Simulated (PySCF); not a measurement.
BrCs, triplet, at the geometry of the source list (a higher spin typed on purpose: for a closed-shell molecule this is an excited state) (core potentials on Cs).

Input for PySCF:
```python
from pyscf import gto, scf, mcscf
import numpy

mol = gto.M(
    atom='''
Cs   -1.004200   -0.739900   -0.870900
Br    1.004200    0.739900    0.870900
''',
    basis='def2-svp',
    ecp={'Cs': 'def2-svp'},
    charge=0,
    spin=2,
    verbose=4,
)

mf = scf.ROHF(mol)
mf.kernel()
mc = mcscf.CASSCF(mf, 7, 6)
mc.fix_spin_(ss=2.0)
mc.kernel()
occ = numpy.linalg.eigvalsh(mc.fcisolver.make_rdm1(mc.ci, mc.ncas, mc.nelecas))[::-1]
ss = mc.fcisolver.spin_square(mc.ci, mc.ncas, mc.nelecas)[0]
print('natural occupations', occ.round(4), ' <S^2>', round(ss, 4))
```

**Question.** What nuclear repulsion energy does PySCF with CASSCF(6,7)/def2-SVP give?

**Answer.** 54.7859 Eh

**Question.** Estimate the natural occupations of the active orbitals that CASSCF(6,7)/def2-SVP returns for this input.

**Answer.** 1.99, 1.98, 1.00, 1.00, 0.01, 0.01, 0.01

**Question.** Estimate the SCF-reference Mulliken (on the basis functions themselves) charges in atom order that CASSCF(6,7)/def2-SVP returns for this input.

**Answer.** Cs1 -0.05, Br2 0.05

**Question.** Predict the number of basis functions from CASSCF(6,7)/def2-SVP.

**Answer.** 56

**Question.** Give the total energy at the level CASSCF(6,7)/def2-SVP.

**Answer.** -2591.939448 Ha

These values belong to the state on which the SCF converged, which isn't shown to be the lowest.
